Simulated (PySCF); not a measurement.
Geometry:
| atom | x (Å) | y (Å) | z (Å) |
| --- | --- | --- | --- |
| In1 | -0.046 | -0.014 | -0.444 |
| N2 | 0.219 | 0.064 | 1.969 |
| H3 | -0.680 | 0.189 | 2.432 |
| H4 | 0.821 | 0.834 | 2.257 |
| H5 | 0.631 | -0.797 | 2.328 |
| C6 | 2.090 | -0.045 | -0.912 |
| H7 | 2.244 | -0.098 | -2.002 |
| H8 | 2.586 | -0.923 | -0.469 |
| H9 | 2.599 | 0.862 | -0.552 |
| C10 | -1.146 | 1.870 | -0.611 |
| H11 | -1.367 | 2.093 | -1.667 |
| H12 | -0.565 | 2.716 | -0.212 |
| H13 | -2.108 | 1.825 | -0.077 |
| C14 | -1.172 | -1.889 | -0.482 |
| H15 | -2.117 | -1.803 | 0.077 |
| H16 | -0.589 | -2.721 | -0.056 |
| H17 | -1.427 | -2.164 | -1.518 |

Geometry: PBE0-D3(BJ)/def2-SVP; GIAO absolute shieldings from PySCF, gas phase, scalar relativity only through the core potential, averaged over equivalent atoms.

At KT2/pcSseg-1 (def2-TZVP on In) (178 basis functions, 110 s wall time (83 s CPU) on 1 thread of an Intel Xeon, shared host):
```
                           atoms  σ (ppm)
                              N2    238.1
                        H3/H4/H5    30.31
H7/H8/H9/H11/H12/H13/H15/H16/H17    31.53
                      C6/C10/C14    192.5
```

What do these become at PBE0/pcSseg-1 (def2-TZVP on In)?

Results:


```csv
atoms,σ at PBE0/pcSseg-1 (def2-TZVP on In),change
N2,241.0,+2.9
H3/H4/H5,30.34,+0.03
H7/H8/H9/H11/H12/H13/H15/H16/H17,31.70,+0.17
C6/C10/C14,195.7,+3.2
```

The largest change is at C6/C10/C14 (carbon bonded to In, 3 H). Cost: 178 basis functions, 100 s wall time (74 s CPU) on 1 thread of an Intel Xeon, shared host.

In is described by an effective core potential, so it has no shielding of its own here; spin–orbit effects on the atoms bonded to it, which can be large, are absent, and the values of these neighbours are rough.
